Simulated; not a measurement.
Species: the osmium ion Os2+. Configuration: [Xe] 4f14 5d5 5f1 (not the ground configuration).

Method: scalar-relativistic Kohn-Sham, r2SCAN, spin-unpolarised, spherical densities, finite nucleus; meta-GGA in the generalised Kohn-Sham scheme; Fermi nuclear charge, rms radius 5.4126 fm; computed with a radial shooting solver on a logarithmic mesh with Libxc functionals.

Energy parts (hartree):
| part | energy |
|---|---|
| total | -17250.8796 |
| kinetic | 19113.9540 |
| electron-nucleus | -42681.2092 |
| Hartree | 6654.2712 |
| exchange-correlation | -337.8956 |

Orbitals (lengths in bohr, moments of r in powers of bohr):
| orbital | occ. | eigenvalue (hartree) | <r^4> | <1/r> |
|---|---|---|---|---|
| 1s | 2 | -2718.273 | 5.129e-07 | 90.42 |
| 2s | 2 | -475.1838 | 0.00007631 | 21.19 |
| 2p | 6 | -413.8381 | 0.00006073 | 19.05 |
| 3s | 2 | -111.6808 | 0.002776 | 7.862 |
| 3p | 6 | -93.58402 | 0.003016 | 7.220 |
| 3d | 10 | -73.31814 | 0.002332 | 6.802 |
| 4s | 2 | -24.52622 | 0.06405 | 3.341 |
| 4p | 6 | -18.56457 | 0.08531 | 3.032 |
| 4d | 10 | -11.12097 | 0.1226 | 2.705 |
| 5s | 2 | -4.36086 | 1.886 | 1.332 |
| 4f | 14 | -2.86504 | 0.3184 | 2.242 |
| 5p | 6 | -2.83459 | 3.478 | 1.134 |
| 5d | 5 | -1.08181 | 15.21 | 0.8058 |
| 6s | 0 | -0.90073 | 74.22 | 0.5091 |
| 6p | 0 | -0.60817 | 190.7 | 0.3968 |
| 6d | 0 | -0.32792 | 1033 | 0.2561 |
| 5f | 1 | -0.22606 | 1782 | 0.2156 |

The highest occupied level is 5f at -6.151 eV. The configuration is held as typed, so some empty levels lie below it. The density falls to 0.001 e/bohr^3 at r = 4.16 bohr.

Time and hardware: the run behind this took 0.11 s (wall time) on one thread (processor not recorded).
